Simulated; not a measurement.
Reaction (formal hydrolysis of a C–Ge bond): `N[SiH2][CH2][GeH3]` + H₂O → `N[SiH2]CO` + GeH₄

Gas-phase electronic energies from the program, PBE0-D4/def2-TZVP geometries. CBS: MP2 limit from def2 TZ/QZ plus the TZ coupled-cluster correction, frozen cores. This one scheme is used for every species. DFT in def2-TZVPP. B3LYP here is the variant with VWN-RPA as its local correlation; programs differ in this. For Ge outer-core shells are correlated without core-valence functions, which leaves a few kJ/mol of doubt a bond. Scalar relativity is left out up to krypton. Each species was taken in one conformer, which may not be the lowest.

```json
{"level": "PBE-D4", "ΔE (kcal/mol)": "21.3"}
{"level": "r2SCAN-D4", "ΔE (kcal/mol)": "22.4"}
{"level": "ωB97M-V", "ΔE (kcal/mol)": "22.7"}
{"level": "B3LYP", "ΔE (kcal/mol)": "19.8"}
{"level": "HF/def2-TZVPP", "ΔE (kcal/mol)": "21.1"}
{"level": "CCSD(T)/def2-TZVPP", "ΔE (kcal/mol)": "24.6"}
{"level": "MP2/def2-QZVPP", "ΔE (kcal/mol)": "28.0"}
{"level": "CCSD/CBS(def2)", "ΔE (kcal/mol)": "25.7"}
```

(1) What does CCSD(T)/CBS give? (Estimate.)

Largest T1 diagnostic among the species: 0.012.

Results:

(1) The calculation gave: +25.9 kcal/mol. The listed levels differ from it by -4.6, -3.5, -3.2, -6.1, -4.8, -1.3, 2.1, -0.2 kcal/mol.

The D4 term adds +1.9 kcal/mol with B3LYP and +1.1 kcal/mol with PBE0; it sums over pairs of atoms, weighted by their polarisabilities, and B3LYP, whose exchange is more repulsive, gets the larger term. From PBE to PBE0 (25 % exact exchange), in def2-TZVPP and without D4, ΔE moves by +1.6 kcal/mol.

CCSD(T)/CBS has its own doubt, a few kJ/mol and more with outer-core shells, so smaller differences from it don't rank the levels.

Wall times of runs on species here (3 to 13 atoms): PBE-D4/def2-TZVPP single point (4 runs), 0.25 to 3.6 s each on 2 to 4 threads; r2SCAN-D4/def2-TZVPP single point (4 runs), 0.45 to 7.5 s each on 2 to 4 threads; CCSD(T)/def2-QZVPP single point (2 runs), 1.4 to 33 s each on 2 threads; CCSD(T)/def2-TZVPP single point (4 runs), 0.3 s to 7.9 min each on 2 to 4 threads. They ran on Arm Neoverse V1 or Arm Neoverse V2 (where recorded). Some hosts were shared with other jobs. The program was a development build.
